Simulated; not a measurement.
`CN(C)N[SiH3]` → `CC(N)[SiH2]N`  (isomerisation)

Calculated with an electronic-structure code (gas phase, PBE0-D4/def2-TZVP geometries, no zero-point term in ΔE). CCSD(T)/CBS adds triple-zeta CCSD(T) − MP2 to the extrapolated MP2 energy (def2 sets, frozen cores). DFT in def2-TZVPP. B3LYP here is the variant with VWN-RPA as its local correlation; programs differ in this. One conformer a species, not always the lowest.

`CN(C)N[SiH3]`:

```xyz
15

C     1.331    0.158   -0.887
N    -0.113    0.120   -0.947
C    -0.705    1.407   -0.654
N    -0.655   -0.891   -0.133
Si   -0.374   -1.158    1.549
H     1.732   -0.820   -1.155
H     1.701    0.895   -1.603
H     1.720    0.431    0.111
H    -0.334    2.143   -1.371
H    -1.788    1.336   -0.754
H    -0.473    1.772    0.361
H    -1.086   -1.615   -0.684
H    -1.260   -2.298    1.895
H     1.029   -1.515    1.907
H    -0.726    0.036    2.365
```

`CC(N)[SiH2]N`:

```xyz
15

C    -1.510    1.078    0.506
C    -0.622   -0.143    0.344
N    -0.952   -0.839   -0.901
Si    1.195    0.343    0.195
N     2.098   -0.965   -0.479
H    -1.404    1.751   -0.349
H    -2.565    0.790    0.576
H    -1.262    1.634    1.414
H    -0.746   -0.781    1.236
H    -1.939   -1.071   -0.932
H    -0.435   -1.708   -0.961
H     1.782    0.619    1.537
H     1.259    1.585   -0.631
H     2.988   -1.204   -0.075
H     2.114   -1.092   -1.479
```

(1) Is it downhill or uphill in electronic energy at CCSD(T)/CBS, and by how much? (Best estimate.)

(2) What do these levels give: PBE-D4, r2SCAN-D4, PBE0-D4, ωB97X-V, ωB97M-V, r2SCAN, B3LYP, MP2/def2-TZVPP, SCS-MP2/def2-TZVPP, MP2/def2-QZVPP, HF/CBS(def2), MP2/CBS(def2)? (Best estimate.)

Largest T1 diagnostic among the species: 0.010.

Answers

(1) The program gave: Downhill: ΔE = -182.8 kJ/mol.

(2) The calculation gave: PBE-D4 -168.8, r2SCAN-D4 -176.4, PBE0-D4 -174.0, ωB97X-V -169.3, ωB97M-V -178.4, r2SCAN -176.7, B3LYP -169.9, MP2/def2-TZVPP -187.0, SCS-MP2/def2-TZVPP -179.1, MP2/def2-QZVPP -189.7, HF/CBS(def2) -171.9, MP2/CBS(def2) -191.6 kJ/mol.

From PBE to PBE0 (25 % exact exchange), in def2-TZVPP and without D4, ΔE moves by −5.1 kJ/mol. In def2-TZVPP, CCSD(T) changes the Hartree–Fock value by −6.3 kJ/mol (the triples alone add +0.7 kJ/mol) and MP2 changes it by −15.2 kJ/mol.

Wall-clock times of runs on species here (15 atoms): PBE-D4/def2-TZVPP single point (2 runs), 2.8 s each; r2SCAN-D4/def2-TZVPP single point (2 runs), 5.5 s each; B97M-V/def2-TZVPP single point, 11 s; wB97M-V/def2-TZVPP single point (2 runs), 13 to 14 s each; PBE0-D4/def2-TZVP relaxation (2 runs), 35 to 36 s each; CCSD(T)/def2-TZVPP single point (2 runs), 12 to 13 min each. They ran on 4 threads of Arm Neoverse V2. The hosts were shared with other jobs. The program was a development build.
